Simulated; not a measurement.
Results at the PBE0-D4/def2-TZVP geometry: LUMO energy (PBE0/def2-TZVPP) 1.65 eV; size of the dipole moment (ωB97M-V/def2-TZVPP) 1.33 D; LUMO energy (ωB97M-V/def2-TZVPP) 3.10 eV.

Each molecule was computed in one conformer, which needn't be the lowest.

Q: Which molecule gave them?
A. `C=C(O)CO`
B. `[Br][Al]1[O][SiH2]1`
C. `OC1COC1`
D. `COC1CO1`

A: D. The others give `OC1COC1`: 0.73, 2.52, 2.19; `[Br][Al]1[O][SiH2]1`: -1.99, 1.38, -0.27; `C=C(O)CO`: 0.34, 1.73, 2.01.

Wall time of a run on species here: PBE0-D4/def2-TZVP vibrational analysis, 1.9 min. It ran on 2 threads of Arm Neoverse V2. Shared host; development build.
